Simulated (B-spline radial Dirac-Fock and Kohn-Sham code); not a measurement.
## Internal conversion coefficients of Ds at 10.3 keV

Z = 110 (darmstadtium), transition energy 10.3 keV. The computed values come from an atomic code on a B-spline grid: a Dirac-Hartree-Slater potential of the neutral atom with a Latter tail (no hole, which puts coefficients of high multipoles low close above an edge), finite nucleus with surface currents. The K shell is not open to conversion at this energy. Subshells that would emit electrons below 1 keV are left out.

Input of the calculation (task.json; shells as n, l, electrons):

```json
{"items": [{
  "Z": 110,
  "q": 0,
  "cfg": [[1, 0, 2], [2, 0, 2], [2, 1, 6], [3, 0, 2], [3, 1, 6], [3, 2, 10], [4, 0, 2], [4, 1, 6], [4, 2, 10], [4, 3, 14], [5, 0, 2], [5, 1, 6], [5, 2, 10], [5, 3, 14], [6, 0, 2], [6, 1, 6], [6, 2, 9], [7, 0, 1]],
  "A": 282,
  "rrms": 6.0522,
  "do": "conversion",
  "gamma": [10.3],
  "edges": {"M3": 7027.57, "M4": 6290.0, "M5": 5872.09, "N1": 2797.41, "N2": 2570.95, "N3": 1894.56, "N4": 1536.23, "N5": 1424.23, "N6": 952.15, "N7": 919.2, "O1": 712.44, "O2": 611.33, "O3": 419.72, "O4": 270.55, "O5": 242.9, "O6": 67.62, "O7": 61.94, "P1": 124.17, "P2": 88.43}
}]}
```

Command: `python xray2_run.py task.json out`

```tsv
subshell	electron energy (keV)	E1	E4	E5	M1	M5
M3	3.27	2.97	6.51e+09	1.17e+11	12.1	1.72e+14
M4	4.01	4.03	1.07e+11	2.78e+13	2.53	4.08e+11
M5	4.43	5.13	1.29e+11	2.87e+13	1.13	7.26e+14
total		17.2	3.82e+11	1.09e+14	2050	1.49e+15
```

Problem. For a pure E4 transition, what fraction of decays emits a photon?

Solution. 1/(1 + α) = 2.62e-12 with the total α = 3.82e+11; the total includes the outer subshells that are not listed.
